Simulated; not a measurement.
Two members of one family (Series (Me2GaX)2), computed with an electronic-structure code in the gas phase; def2 core potentials for Sb, no spin–orbit coupling. Binding counts from free atoms in the multiplicity of their measured ground term, without zero-point energy. A dash marks a value that wasn't run or was left out as unsound. The structures are stationary points that may keep the symmetry of their start.

First: (Me2Ga-mu-NCS)2 (singlet, charge 0, r2SCAN-D4/def2-SVP geometry).

| atom | x (Å) | y (Å) | z (Å) |
| --- | --- | --- | --- |
| Ga1 | -0.9322 | -0.9929 | 0.7203 |
| C2 | -0.7175 | -2.8305 | 0.0860 |
| C3 | -2.0680 | -0.1451 | 2.0686 |
| N4 | -0.9682 | 0.2230 | -0.9437 |
| C5 | -1.8283 | 0.4252 | -1.7809 |
| S6 | -2.9415 | 0.6858 | -2.8630 |
| Ga7 | 0.9324 | 0.9925 | -0.7212 |
| C8 | 0.7356 | 2.8333 | -0.0904 |
| C9 | 2.0553 | 0.1311 | -2.0719 |
| N10 | 0.9640 | -0.2160 | 0.9499 |
| C11 | 1.8207 | -0.4085 | 1.7925 |
| S12 | 2.9275 | -0.6587 | 2.8822 |
| H13 | -0.3732 | -3.4864 | 0.9034 |
| H14 | -1.6730 | -3.2305 | -0.2923 |
| H15 | 0.0232 | -2.8744 | -0.7274 |
| H16 | -1.8962 | -0.5895 | 3.0620 |
| H17 | -1.8570 | 0.9329 | 2.1300 |
| H18 | -3.1338 | -0.2756 | 1.8176 |
| H19 | -0.0326 | 2.8936 | 0.6948 |
| H20 | 1.6857 | 3.2073 | 0.3239 |
| H21 | 0.4406 | 3.5001 | -0.9164 |
| H22 | 1.8626 | -0.9517 | -2.1017 |
| H23 | 1.8512 | 0.5476 | -3.0712 |
| H24 | 3.1230 | 0.2873 | -1.8511 |

```json
{"level": "PBE-D4/def2-SVP", "HOMO (eV)": "-6.00", "LUMO (eV)": "-2.17", "gap (eV)": "3.83", "vertical IE (eV)": "8.02", "vertical triplet (eV)": "3.80", "binding per atom (eV)": "4.18"}
{"level": "PBE-D4/def2-TZVP", "HOMO (eV)": "-6.13", "LUMO (eV)": "-2.37", "gap (eV)": "3.77", "vertical IE (eV)": "–", "vertical triplet (eV)": "–", "binding per atom (eV)": "4.15"}
{"level": "r2SCAN-D4/def2-TZVP", "HOMO (eV)": "-6.39", "LUMO (eV)": "-2.22", "gap (eV)": "4.17", "vertical IE (eV)": "–", "vertical triplet (eV)": "–", "binding per atom (eV)": "4.06"}
{"level": "PBE0-D4/def2-SVP", "HOMO (eV)": "-7.20", "LUMO (eV)": "-1.41", "gap (eV)": "5.79", "vertical IE (eV)": "8.63", "vertical triplet (eV)": "4.16", "binding per atom (eV)": "4.09"}
{"level": "PBE0-D4/def2-TZVP", "HOMO (eV)": "-7.28", "LUMO (eV)": "-1.56", "gap (eV)": "5.72", "vertical IE (eV)": "–", "vertical triplet (eV)": "–", "binding per atom (eV)": "4.06"}
```

Second: (Me2Ga-mu-SbH2)2 (singlet, charge 0, r2SCAN-D4/def2-SVP geometry).

```xyz
24

Ga    0.961    0.081    0.970
C     2.739   -0.455    0.292
C     0.586    0.711    2.809
Sb   -0.741   -2.279    0.723
Ga   -0.851   -0.128   -1.064
C     0.097   -0.700   -2.701
C    -2.799    0.191   -0.928
Sb    0.289    2.462   -0.339
H     3.405    0.421    0.227
H     3.196   -1.177    0.988
H     2.691   -0.924   -0.703
H     0.814   -0.097    3.523
H     1.221    1.575    3.061
H    -0.468    0.998    2.942
H     0.729   -2.459    1.595
H    -1.525   -1.592    2.083
H    -0.192   -0.046   -3.541
H    -0.183   -1.733   -2.964
H     1.192   -0.657   -2.596
H    -3.107    0.458    0.095
H    -3.363   -0.703   -1.242
H    -3.080    1.021   -1.597
H    -0.331    2.297   -1.933
H    -1.279    2.734    0.298
```

Question: Estimate how these quantities change from the first to the second (second minus first).

Answer: 
| level | Δ HOMO (eV) | Δ LUMO (eV) | Δ gap (eV) | Δ vertical IE (eV) | Δ vertical triplet (eV) | Δ binding per atom (eV) |
| --- | --- | --- | --- | --- | --- | --- |
| PBE-D4/def2-SVP | 0.45 | 0.15 | -0.29 | -0.27 | -0.62 | -0.84 |
| PBE-D4/def2-TZVP | 0.48 | 0.18 | -0.30 | – | – | -0.82 |
| r2SCAN-D4/def2-TZVP | 0.52 | 0.12 | -0.40 | – | – | -0.76 |
| PBE0-D4/def2-SVP | 0.77 | -0.05 | -0.82 | -0.68 | -0.89 | -0.78 |
| PBE0-D4/def2-TZVP | 0.79 | -0.03 | -0.82 | – | – | -0.77 |

Wall time of the runs with 24 atoms in the input: PBE-D4/def2-SVP single point (7 runs), 4.7 to 21 s each; PBE-D4/def2-TZVP single point (2 runs), 8.5 to 16 s each; PBE0-D4/def2-SVP single point (7 runs), 9.5 to 74 s each; r2SCAN-D4/def2-TZVP single point (2 runs), 19 to 35 s each; PBE0-D4/def2-TZVP single point (2 runs), 25 to 54 s each; r2SCAN-D4/def2-SVP relaxation (2 runs), 90 s to 1.8 min each. They ran on 4 threads of Arm Neoverse V2. Launch command: `dft run in.yaml --threads 4 --pin off --events-out ev --progress --plain --max-ram 6963MiB`. This isn't a like-for-like benchmark. The hosts were shared, and the program was a development build.
